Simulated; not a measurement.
Species: C3H8S (charge 0, singlet). 
Geometry from a B3LYP-D3(BJ)/def2-TZVP optimisation:
```xyz
12

C     -2.4057     0.1959    -0.1095
C     -0.9818     0.3628     0.4177
C      0.0462    -0.3022    -0.4884
S      1.7678    -0.2020     0.1171
H     -2.6783    -0.8597    -0.1806
H     -3.1274     0.6822     0.5488
H     -2.5142     0.6342    -1.1043
H     -0.7434     1.4264     0.5089
H     -0.8972    -0.0589     1.4217
H     -0.0003     0.1052    -1.4992
H     -0.1489    -1.3738    -0.5657
H      1.8724     1.1370     0.0777
```
Charge 0, spin multiplicity 1.

Total electronic energies in hartree. Cores are frozen in the correlated levels unless marked. No spin-orbit coupling. Non-relativistic. CBS marks a two-point X^-3 extrapolation of the correlation energy; Hartree-Fock from the larger set. [CCSD(T)-MP2]/basis is that difference in the basis named.

```csv
level,program,energy (Eh)
RI-HF/aug-cc-pV(T+d)Z,unnamed code,-515.85668
PBE-D4/def2-TZVPD,unnamed code + dftd4,-517.04531
PBE0-D3(BJ)/def2-TZVPD,unnamed code + dftd3,-517.10284
PBE0/def2-QZVPP,unnamed code,-517.11625
r2SCANh-D4/def2-TZVPD,unnamed code + dftd4,?
CAM-B3LYP/def2-TZVPD,unnamed code,-517.32137
wB97X-V/def2-TZVPD,unnamed code,?
wB97X/def2-TZVPD,unnamed code,-517.35123
B2GP-PLYP/def2-TZVPD,unnamed code,-517.06234
SCS-MP2/6-31G*,unnamed code,-516.28552
SCS-MP2/cc-pV(D+d)Z,unnamed code,-516.38135
CCSD/cc-pV(T+d)Z,unnamed code,-516.62184
CCSD/cc-pwCVTZ,unnamed code,-516.62987
CCSD(T)/cc-pV(D+d)Z,unnamed code,-516.46015
"RI-MP2/CBS(aug-cc-pV(T+d)Z,aug-cc-pV(Q+d)Z)+[CCSD(T)-MP2]/aug-cc-pV(T+d)Z",unnamed code,-516.7482
```

**Question.** What belongs in the gaps?

**Answer.** 
- r2SCANh-D4/def2-TZVPD, energy (Eh): -517.27426
- wB97X-V/def2-TZVPD, energy (Eh): -517.29074
